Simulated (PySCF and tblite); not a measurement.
The numbers below are computed, except where a source is named.
System: C10H12, numbered as in [CH2:1]=[C:2]([CH3:3])[C:4]1=[CH:5][CH:6]=[CH:7][CH:8]=[CH:9][CH2:10]1.

Motion: shift of H on C10 from C10 to C6. GFN2-xTB gives an electronic barrier of 30.2 kcal/mol and a reaction energy of 1.6 kcal/mol.

Tunnelling of the moving H, left out here, will speed the real process. DFT energies on a tight-binding saddle of a bond shift can be off by several kcal/mol.

(1) What does PBE0/pcSseg-1 + D3(BJ) give on GFN2-xTB geometries?

Programs: tblite and PySCF.

Answers

(1) A barrier of 37.0 kcal/mol, 6.7 above the tight-binding barrier (from unrounded values), a reaction energy of 1.6 kcal/mol and, with GFN2-xTB thermal terms, ΔG‡(298 K) = 34.2 kcal/mol and k = 5.1×10⁻¹³ s⁻¹ (1 equivalent path).

Timing: the run behind this (22 atoms in its input) took 2.3 min on one thread of Arm Neoverse V2, with a peak memory of 1.1 GiB. The host was shared with other jobs.
